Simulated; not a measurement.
Results of a calculation; reference values are marked as such.
Correlation energies from several functionals, in hartree. Species: Sr [Kr] 5s2; Cd2+ [Kr] 4d10. Level of theory: non-relativistic Kohn-Sham, PBE, spin-polarised, spherical densities, point nucleus (a radial shooting solver on a logarithmic mesh with Libxc functionals). Every spin shell is full or empty, so the densities are truly spherical. Functionals are evaluated on that one density, not self-consistently.

| functional | Sr | Cd2+ |
|---|---|---|
| PW92 | -3.4411 | -4.4725 |
| VWN5 | -3.4562 | -4.4923 |
| Wigner | -1.9973 | -2.4778 |
| Chachiyo | -3.3924 | -4.4135 |
| PBEsol | -2.1136 | -2.8161 |
| LYP | -1.8350 | -2.3670 |
| P86 | -2.1122 | -2.8154 |
| PW91 | -2.0057 | -2.6922 |
| AM05 | -3.1806 | -4.1667 |
| OP (B88) | -1.7662 | -2.3095 |
| TPSS | -1.8531 | -2.4933 |
| revTPSS | -1.8827 | -2.5215 |
| SCAN | -1.8560 | -2.4750 |
| B95 | -2.2314 | -3.0327 |
| Tao-Mo | -1.7687 | -2.4064 |

Of two timed runs behind this, the shorter took 0.2 s of wall time and the longer 0.21 s, on one thread (processor not recorded).
